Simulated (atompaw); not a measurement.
## Plane-wave convergence, PAW (atompaw) potential for hydrogen

* Element: hydrogen (H)
* Generator: atompaw 4.2.0.5
* Type: PAW
* Functional: PBEsol
* Relativity: scalar-relativistic
* Frozen core: none
* Valence charge: 1
* Reference configuration: 1s0.75 (charge +0.25)
* Partial waves: 1s (bound): rc 1.10 bohr; 1s channel at 1.15 Ry: rc 1.10 bohr; 2p channel at 0.5 Ry: rc 1.10 bohr; 2p channel at 2.6 Ry: rc 1.10 bohr
* Local potential: troulliermartins scheme with l = 2 at 0.5 Ry, radius 1.00 bohr
* Core correction: none
* Augmentation charge: sinc compensation charge, radius 1.00 bohr; PAW radius 1.10 bohr; waves and projectors: custom polynom2 7 10 vanderbiltortho

The pseudo-atom Hamiltonian at the reference potential is diagonalised in spherical Bessel functions j_l(qr) that vanish at 20 bohr, with q² up to the cutoff. All-electron valence levels (Ry): 1s -0.6823.

How do the lowest levels (Ry) of each channel move with the cutoff, and are there ghosts?

```tsv
cutoff (Ry)	s #1	s #2	p #1	d #1	f #1	Σ f·Δε (mRy)
8	-0.6577	-0.0491	-0.0325	0.0357	0.0816	18.4
10	-0.6691	-0.0500	-0.0326	0.0357	0.0816	9.9
12	-0.6757	-0.0505	-0.0326	0.0357	0.0816	4.9
15	-0.6793	-0.0508	-0.0326	0.0357	0.0816	2.2
18	-0.6815	-0.0509	-0.0326	0.0357	0.0816	0.5
21	-0.6820	-0.0510	-0.0326	0.0357	0.0816	0.2
25	-0.6821	-0.0510	-0.0326	0.0357	0.0816	0.1
400	-0.6823	-0.0510	-0.0326	0.0357	0.0816	0.0
```

Result: no extra level below or beside the all-electron valence levels (s, p, d, f tested); 10 mRy is reached at 10 Ry and 1 mRy at 18 Ry.

Timing: the atompaw run behind this took 0.45 s (wall time) on one thread (processor not recorded).
